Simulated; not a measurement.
O, configuration [He] 2s2 2p4.

All-electron calculation, scalar-relativistic Kohn-Sham, PBE, spin-unpolarised, spherical densities, point nucleus. Program: a radial shooting solver on a logarithmic mesh with Libxc functionals.

Energy parts (Ry):
| part | energy |
|---|---|
| total | -150.00367 |
| kinetic | 149.79198 |
| electron-nucleus | -356.11449 |
| Hartree | 72.86899 |
| exchange-correlation | -16.55015 |

Orbitals (lengths in bohr, moments of r in powers of bohr; <r^-3> diverges for s and p1/2; r(max) is where P^2 peaks; r(90%) holds 90 % of the orbital's charge):
orbital,occ.,eigenvalue (Ry),r(max),<r>,<r^-3>,r(90%)
1s,2,-37.82955,0.1291,0.1995,-,0.357
2s,2,-1.76114,0.8708,1.139,-,1.83
2p,4,-0.66374,0.8188,1.266,5.115,2.23

The highest occupied level is 2p at -9.031 eV. The density falls to 0.001 e/bohr^3 at r = 3.29 bohr.

Time and hardware: the run behind this needed 0.07 s on one thread (processor not recorded).
